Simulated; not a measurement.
Cost and result up the ladder for Cu(NCMe)Cl (C2H3ClCuN) (8 atoms). Charge 0, multiplicity 1. Geometry: B3LYP-D4/def2-SVP.

```xyz
8

C    -0.040    0.280   -0.074
C    -0.232    1.671   -0.449
Cl    0.643   -4.616    1.238
Cu    0.361   -2.602    0.699
N     0.113   -0.828    0.223
H    -0.963    1.743   -1.269
H     0.722    2.107   -0.782
H    -0.605    2.245    0.413
```

The program on 2 threads of Arm Neoverse V1 on a shared host. Times are rough, and most runs start from the orbitals of an earlier one. ωB97X-V/def2-TZVP serves as the yardstick here, not as an exact answer. Differences are given only for rows in sets of like size (and for xTB, whose basis is part of the method), since another set adds its own error. Binding counts from free atoms at the same level (C triplet, Cl doublet, Cu doublet, N quartet, H doublet; other spins of the atoms weren't run), without zero-point energy or a counterpoise term.

Correlated methods freeze 17 core orbitals. The rows differ in basis, and correlated rows in double-zeta sets carry the largest basis error. No other spin state of charge 0 was run.

Correlated methods converge slowly with the basis, most of all in double-zeta sets.

```
                         level  functions  wall time  binding energy per atom (eV)  difference from ωB97X-V/def2-TZVP (eV)                         remarks
               PBE-D4/def2-SVP        106      1.9 s                          4.24                                       –                               –
              PBE0-D4/def2-SVP        106      2.4 s                          4.09                                       –                               –
           revPBE-D4/def2-TZVP        193      3.6 s                          4.03                                    0.02                               –
PBE-D4/def2-TZVP (with forces)        193      4.3 s                          4.16                                    0.14                               –
                 MP2/def2-TZVP        193      4.5 s                          4.00                                   -0.02  test for broken spin undecided
             PBE0-D4/def2-TZVP        193        6 s                          4.02                                    0.01                               –
           r2SCAN-D4/def2-TZVP        193        8 s                          4.04                                    0.03                               –
              CCSD(T)/def2-SVP        106       12 s                          3.81                                       –  test for broken spin undecided
             ωB97X-V/def2-TZVP        193       14 s                          4.01                                    0.00                               –
```
